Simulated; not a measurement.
The curium ion Cm29+, configuration [Kr] 4d10 4f14 5s2 5p5.

All-electron calculation, scalar-relativistic Kohn-Sham, LB94 model potential, spin-polarised, spherical densities, finite nucleus; open shells are filled with parallel spins first (spin-orbit coupling, left out, can overturn this in heavy ions); Fermi nuclear charge, rms radius 5.8153 fm. Program: a radial shooting solver on a logarithmic mesh with Libxc functionals.

Energy parts (hartree):
| part | energy |
|---|---|
| kinetic | 37058.6421 |
| electron-nucleus | -76752.0605 |
| Hartree | 9322.4209 |
(The LB94 potential has no energy functional, so no total or exchange-correlation energy is given.)

Orbitals (lengths in bohr, moments of r in powers of bohr; r(90%) holds 90 % of the orbital's charge):
| orbital | occ. | eigenvalue (hartree) | <r^2> | <r> | r(90%) |
|---|---|---|---|---|---|
| 1s up | 1 | -4774.629 | 0.0002310 | 0.01279 | 0.0238 |
| 1s down | 1 | -4774.627 | 0.0002310 | 0.01279 | 0.0238 |
| 2s up | 1 | -933.2969 | 0.003428 | 0.05362 | 0.0839 |
| 2s down | 1 | -933.2883 | 0.003428 | 0.05362 | 0.0839 |
| 2p up | 3 | -769.4914 | 0.003136 | 0.05055 | 0.0828 |
| 2p down | 3 | -769.4798 | 0.003136 | 0.05055 | 0.0828 |
| 3s up | 1 | -261.3537 | 0.02193 | 0.1383 | 0.203 |
| 3s down | 1 | -261.3444 | 0.02193 | 0.1384 | 0.203 |
| 3p up | 3 | -216.3105 | 0.02388 | 0.1434 | 0.215 |
| 3p down | 3 | -216.3016 | 0.02388 | 0.1434 | 0.215 |
| 3d up | 5 | -179.7304 | 0.01993 | 0.1307 | 0.202 |
| 3d down | 5 | -179.7232 | 0.01993 | 0.1307 | 0.202 |
| 4s up | 1 | -89.57068 | 0.09965 | 0.2973 | 0.425 |
| 4s down | 1 | -89.56140 | 0.09969 | 0.2974 | 0.425 |
| 4p up | 3 | -74.81251 | 0.1169 | 0.3211 | 0.462 |
| 4p down | 3 | -74.80756 | 0.1170 | 0.3212 | 0.462 |
| 4d up | 5 | -60.84239 | 0.1253 | 0.3305 | 0.487 |
| 4d down | 5 | -60.84075 | 0.1254 | 0.3306 | 0.487 |
| 4f up | 7 | -46.44430 | 0.1176 | 0.3188 | 0.488 |
| 4f down | 7 | -46.44239 | 0.1177 | 0.3189 | 0.488 |
| 5s up | 1 | -40.93005 | 0.3711 | 0.5771 | 0.806 |
| 5s down | 1 | -40.92421 | 0.3703 | 0.5765 | 0.805 |
| 5p up | 3 | -35.64163 | 0.4441 | 0.6307 | 0.883 |
| 5p down | 2 | -35.62089 | 0.4431 | 0.6299 | 0.882 |

The highest occupied level is 5p down at -969.29 eV. Summed over all electrons, <r^2> = 7.174 bohr^2, which gives a Langevin (diamagnetic) susceptibility term of -5.68 x 10^-6 cm^3/mol. The spin density at the nucleus is -31.41 e/bohr^3 (1s -13.22, 2s 13.98, 3s 7.05, 4s 11.72, 5s -50.94).

Cost: the calculation behind this took 0.24 s (wall time) on one thread (processor not recorded).
